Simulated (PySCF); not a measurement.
Simulated outer-valence photoelectron spectrum of `[SiH3][CH2][AlH][Cl]`. Computed with EOM-IP-CCSD/aug-cc-pVDZ in PySCF, restricted Hartree–Fock reference, 16 core orbitals frozen, non-relativistic, gas phase, PBE0-D3(BJ)/def2-SVP geometry.

Each root has a Gaussian of 0.3 eV full width with its one-hole share as area; cross sections and vibrations are left out, and the highest printed point is 100.

(ionisation energy (eV), intensity): (10.0, 0), (10.1, 3), (10.2, 14), (10.3, 35), (10.4, 47), (10.5, 34), (10.6, 13), (10.7, 3), (10.8, 0), (10.9, 0), (11.0, 0), (11.1, 0), (11.2, 0), (11.3, 1), (11.4, 8), (11.5, 30), (11.6, 65), (11.7, 95), (11.8, 100), (11.9, 85), (12.0, 64), (12.1, 58), (12.2, 63), (12.3, 64), (12.4, 57), (12.5, 37), (12.6, 14), (12.7, 3), (12.8, 2), (12.9, 10), (13.0, 29), (13.1, 46), (13.2, 38), (13.3, 17), (13.4, 4), (13.5, 1), (13.6, 0), (13.7, 0), (13.8, 0), (13.9, 0), (14.0, 0), (14.1, 0), (14.2, 2), (14.3, 10), (14.4, 29), (14.5, 45), (14.6, 39), (14.7, 18), (14.8, 5), (14.9, 1)

Task: Where are the maxima, and how many lines lie under the curve?

Result: 5 maxima, at 10.4, 11.8, 12.3, 13.1 and 14.5 eV, from 8 lines. At this width some lines have no maximum of their own.

Task: List the lines with their holes.

Result: 
```
E (eV)  leading hole (HF orbital)  area  Koopmans (eV)
 10.40                       HOMO  0.95          11.19
 11.65                     HOMO-1  0.95          12.46
 11.77                     HOMO-2  0.95          12.54
 11.91                     HOMO-3  0.95          12.64
 12.18                     HOMO-4  0.95          12.87
 12.40                     HOMO-5  0.94          13.17
 13.12                     HOMO-6  0.94          14.01
 14.53                     HOMO-7  0.94          15.60
```

The widest gap, 1.41 eV, lies between 13.12 and 14.53 eV. Only orbitals with −ε under 21 eV, eight at most, were ionised, so the high end of the curve may lack lines.

On one thread, Arm Neoverse V2, no GPU, shared host, this took 3.1 min wall.

Shape of the structure used: `[SiH3:1][CH2:2][AlH:3][Cl:4]`: Si1–C2–Al3–Cl4 180°.

One conformer stands for the species.
